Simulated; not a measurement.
A structure relaxed at PBE0-D4/def2-TZVP, charge 0, multiplicity 1:

Cartesian coordinates in Å:
```
O 0.635 0.206 1.556
C -0.129 0.872 0.543
Si -0.386 -0.332 -0.871
O 1.054 -0.918 -1.359
F -1.280 -1.511 -0.252
H 0.075 -0.464 1.958
H 0.472 1.725 0.215
H -1.064 1.283 0.944
H -1.087 0.182 -2.065
H 1.710 -1.042 -0.668
```

Task: Give its formula and SMILES.

Result: CH5FO2Si, `OC[SiH](O)F`.

Task: Summarise the bond lengths by kind.

Result: 1 × C–O 1.432 Å; 2 × H–O 0.961 Å; 1 × C–Si 1.875 Å; 2 × C–H 1.093 to 1.097 Å; 1 × O–Si 1.630 Å; 1 × F–Si 1.604 Å; 1 × H–Si 1.477 Å.

Program: an electronic-structure code.

Wall-clock time of a run on this molecule: PBE0-D4/def2-TZVP vibrational analysis, 91 s. It ran on 4 threads (processor not recorded). Development build of the program.
